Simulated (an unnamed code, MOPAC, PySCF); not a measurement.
Lewis adduct: BGeH5 (SMILES [BH2][GeH3]) (first 7 atoms) with H2O (SMILES O); geometry from B3LYP-D3(BJ)/def2-TZVP, rigid monomers moved along the line of their centres of mass till B1···O8 is 1.58 Å.
(charge 0, multiplicity 1):
```xyz
10

B      1.22285     0.28758     0.80215
Ge    -0.61922    -0.01847    -0.12898
H      2.03321    -0.56623     0.58764
H      1.62736     1.41308     0.76436
H     -0.56441     0.02659    -1.67015
H     -1.24588    -1.39666     0.23702
H     -1.70654     1.01016     0.29427
O      0.86554     0.07802     2.32343
H      0.49446    -0.79836     2.49878
H      0.22990     0.73300     2.64429
```

Interaction energies are E(AB) − E(A) − E(B) at the monomers' geometry in the complex; basis-set methods are counterpoise corrected. Rows marked so take none.

Cores are frozen in the correlated methods. Filled d and f shells under p-block atoms count as core. CBS: X⁻³ extrapolation of the correlation energy, Hartree–Fock from the larger set. Rows in 3-21G, 6-31G* carry no dispersion term and start afresh at each structure (6-31G* with six Cartesian d functions); the Pople sets are all-electron and without relativity. The state reached by AM1, PM6 isn't checked.

Codes used: unnamed code (Gaussian orbitals); MOPAC for AM1, PM6 (differences of heats of formation); PySCF for 3-21G rows, 6-31G* rows, the dispersion terms.

Other levels give for the interaction energy: PBE/def2-TZVPPD -101.4; B3LYP/def2-TZVPPD -83.6; B3LYP-D3(BJ)/def2-TZVPPD -93.9; wB97M-V/def2-TZVPPD -103.3; MP2/CBS(aug-cc-pVDZ, aug-cc-pVTZ) + ΔCCSD(T)/aug-cc-pVDZ -92.0 kJ/mol.

### Question
What do these common cheap choices give for the same quantity: AM1, PM6, HF/3-21G (no counterpoise), HF/6-31G*, BP86/6-31G* (no counterpoise), B3LYP/6-31G*, B3LYP/6-31G* (no counterpoise), M06-2X/6-31G* (no counterpoise)?

### Answer
AM1 -116.5; PM6 -141.6; HF/3-21G (no counterpoise) -136.7; HF/6-31G* -55.8; BP86/6-31G* (no counterpoise) -122.5; B3LYP/6-31G* -89.6; B3LYP/6-31G* (no counterpoise) -112.5; M06-2X/6-31G* (no counterpoise) -128.5 kJ/mol. They span -141.6 to -55.8 kJ/mol.

The unnamed code is an electronic-structure program.
